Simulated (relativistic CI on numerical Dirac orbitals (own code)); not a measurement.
**Line list: Forbidden lines, Bk56+**

Method of calculation: Dirac-Coulomb-Breit CI, separate exchange-only KLI orbitals for each configuration, QED by a radiative potential, unscaled Slater integrals (own radial code, finite nucleus).

Configurations in the expansion (outside the closed core [Ar] 3d10): 4s2.4p6.4d5, 4s2.4p6.4d4.4f, 4s2.4p5.4d6, 4s2.4p5.4d5.4f, 4s.4p6.4d6, 4s.4p6.4d5.4f, 4s2.4p6.4d4.5s, 4s2.4p6.4d3.4f.5s, 4s2.4p6.4d4.5p, 4s2.4p6.4d4.5d, 4s2.4p5.4d5.5s, 4p6.4d6.4f, 4s2.4p6.4d4.5f, 4s2.4p6.4d3.5s.5p, 4s.4p6.4d4.4f.5s, 4s2.4p6.4d4.5g, 4s2.4p6.4d4.6s, 4p6.4d7, 4p5.4d8, 4p5.4d7.4f, 4s2.4p6.4d3.5s2, 4s2.4p6.4d2.4f.5s2, 4s2.4p5.4d3.4f.5s2, 4s.4p6.4d3.4f.5s2. Double excitations out of closed p, d and f shells are left out; levels of such configurations are missing from the list, as are those of other unlisted configurations, and high levels can miss mixing partners. These lack a partner that the ground configuration has and come out too high: 4s2.4p5.4d5.5s.

```tsv
λ vac (Å)	Lower	Upper	Type	A (s⁻¹)	log gf
146.42	4s2.4p6.4d5 6S_5/2 [2]	4s2.4p6.4d5 4P_3/2 [18]	M1	2.11e+06	-4.57
147.30	4s2.4p6.4d5 2F_7/2 [8]	4s2.4p6.4d5 2G_9/2 [25]	M1	1.17e+06	-4.42
147.34	4s2.4p6.4d5 2G_9/2 [6]	4s2.4p6.4d5 2G_7/2 [24]	M1	1.08e+06	-4.55
147.38	4s2.4p6.4d5 4G_7/2 [3]	4s2.4p6.4d5 4F_5/2 [22]	M1	1.69e+06	-4.48
147.72	4s2.4p6.4d5 2D_3/2 [10]	4s2.4p6.4d5 2D_5/2 [27]	M1	1.14e+06	-4.65
149.79	4s2.4p6.4d5 4D_3/2 [5]	4s2.4p6.4d5 4F_5/2 [22]	M1	7.96e+05	-4.79
152.04	4s2.4p6.4d5 4G_7/2 [3]	4s2.4p6.4d5 2H_9/2 [19]	M1	7.65e+05	-4.58
152.13	4s2.4p6.4d5 4G_11/2 [13]	4s2.4p6.4d5 2H_11/2 [30]	M1	3.82e+06	-3.80
153.47	4s2.4p6.4d5 4D_7/2 [12]	4s2.4p6.4d5 2F_7/2 [29]	M1	2.39e+06	-4.17
153.81	4s2.4p6.4d5 2H_11/2 [4]	4s2.4p6.4d5 2H_9/2 [19]	M1	9.68e+05	-4.46
154.17	4s2.4p6.4d5 6S_5/2 [11]	4s2.4p6.4d5 4P_5/2 [28]	M1	9.46e+06	-3.69
154.42	4s2.4p6.4d5 4G_9/2 [14]	4s2.4p6.4d5 2H_11/2 [30]	M1	1.19e+06	-4.29
156.40	4s2.4p6.4d5 2F_7/2 [8]	4s2.4p6.4d5 2G_7/2 [24]	M1	1.14e+06	-4.48
156.44	4s2.4p6.4d5 4G_9/2 [14]	4s2.4p6.4d5 2F_7/2 [29]	M1	2.83e+06	-4.08
158.09	4s2.4p6.4d5 6S_5/2 [2]	4s2.4p6.4d5 4D_7/2 [12]	M1	1.27e+06	-4.42
158.48	4s2.4p6.4d5 2G_9/2 [6]	4s2.4p6.4d5 2G_7/2 [20]	M1	9.10e+05	-4.56
158.60	4s2.4p6.4d5 2I_13/2 [15]	4s2.4p6.4d5 2H_11/2 [30]	M1	9.48e+05	-4.37
158.68	4s2.4p6.4d5 4D_1/2 [16]	4s2.4p6.4d5 4D_3/2 [31]	M1	3.04e+06	-4.34
159.48	4s2.4p6.4d5 4G_7/2 [3]	4s2.4p6.4d5 2F_5/2 [17]	M1	1.61e+06	-4.43
160.47	4s2.4p6.4d5 2G_9/2 [6]	4s2.4p6.4d5 2H_9/2 [19]	M1	2.97e+06	-3.94
161.63	4s2.4p6.4d5 2D_5/2 [7]	4s2.4p6.4d5 2D_3/2 [21]	M1	1.30e+06	-4.69
162.04	4s2.4p6.4d5 4D_3/2 [5]	4s2.4p6.4d5 4P_3/2 [18]	M1	4.00e+06	-4.20
162.23	4s2.4p6.4d5 4P_3/2 [18]	4s2.4p6.4d5 4D_3/2 [31]	M1	4.35e+06	-4.16
162.31	4s2.4p6.4d5 4D_3/2 [5]	4s2.4p6.4d5 2F_5/2 [17]	M1	6.77e+05	-4.79
165.35	4s2.4p6.4d5 4D_7/2 [12]	4s2.4p6.4d5 4P_5/2 [28]	M1	2.08e+06	-4.29
165.39	4s2.4p6.4d5 2F_7/2 [8]	4s2.4p6.4d5 4F_5/2 [22]	M1	1.78e+06	-4.36
165.40	4s2.4p6.4d5 2D_5/2 [1]	4s2.4p6.4d5 4D_3/2 [5]	M1	4.30e+06	-4.15
165.74	4s2.4p6.4d5 4D_3/2 [5]	4s2.4p6.4d5 4D_1/2 [16]	M1	4.41e+06	-4.44
166.05	4s2.4p6.4d5 2F_5/2 [17]	4s2.4p6.4d5 2F_7/2 [29]	M1	1.38e+06	-4.34
166.80	4s2.4p6.4d5 2H_11/2 [4]	4s2.4p6.4d5 2I_13/2 [15]	M1	6.64e+05	-4.41
168.44	4s2.4p6.4d5 2D_5/2 [1]	4s2.4p6.4d5 4G_7/2 [3]	M1	2.07e+06	-4.15
169.48	4s2.4p6.4d5 4G_7/2 [3]	4s2.4p6.4d5 4G_9/2 [14]	M1	1.78e+06	-4.11
169.87	4s2.4p6.4d5 6S_5/2 [2]	4s2.4p6.4d5 6S_5/2 [11]	M1	7.92e+06	-3.69
171.28	4s2.4p6.4d5 2F_7/2 [8]	4s2.4p6.4d5 2H_9/2 [19]	M1	5.01e+05	-4.66
171.69	4s2.4p6.4d5 2H_11/2 [4]	4s2.4p6.4d5 4G_9/2 [14]	M1	1.14e+06	-4.30
173.11	4s2.4p6.4d5 4G_7/2 [3]	4s2.4p6.4d5 4D_7/2 [12]	M1	1.83e+06	-4.18
174.61	4s2.4p6.4d5 2H_11/2 [4]	4s2.4p6.4d5 4G_11/2 [13]	M1	2.92e+06	-3.80
174.94	4s2.4p6.4d5 2D_5/2 [7]	4s2.4p6.4d5 4P_3/2 [18]	M1	1.45e+06	-4.58
175.26	4s2.4p6.4d5 2D_5/2 [7]	4s2.4p6.4d5 2F_5/2 [17]	M1	1.65e+06	-4.34
183.25	4s2.4p6.4d5 2G_9/2 [6]	4s2.4p6.4d5 4G_11/2 [13]	M1	4.92e+05	-4.53
184.13	4s2.4p6.4d5 2G_9/2 [6]	4s2.4p6.4d5 4D_7/2 [12]	M1	1.15e+06	-4.33
185.60	4s2.4p6.4d5 2D_5/2 [1]	4s2.4p6.4d5 6S_5/2 [2]	M1	4.65e+06	-3.84
187.33	4s2.4p6.4d5 4G_7/2 [3]	4s2.4p6.4d5 6S_5/2 [11]	M1	5.47e+05	-4.76
191.86	4s2.4p6.4d5 2D_5/2 [7]	4s2.4p6.4d5 4D_7/2 [12]	M1	8.03e+05	-4.45
198.05	4s2.4p6.4d5 2D_3/2 [10]	4s2.4p6.4d5 4F_5/2 [22]	M1	1.24e+06	-4.36
```

Terms are leading LS components. Brackets give the number of a level in order of energy, since labels repeat. The list gives strong lines, with weight on those to low levels, among the lowest 400 of 10805 levels, so that lines to higher ones, which can be the strongest, are missing. Levels whose partners in the same complex of configurations lie outside the list can be far off, and so can their lines. Rates are taken at the computed energies, electric ones in the length gauge.

At this charge energies of transitions that change n are usually good to better than 1 %, and those within a shell (Δn = 0) to a few per cent.

LS names give the leading component of a level, which can be under half, so a name can repeat, a term be missing and a line seem to break the LS rules.

Timing: the run behind this took 24 s of wall time on one thread of Arm Neoverse N1. The host was shared with other jobs, which can slow a run.
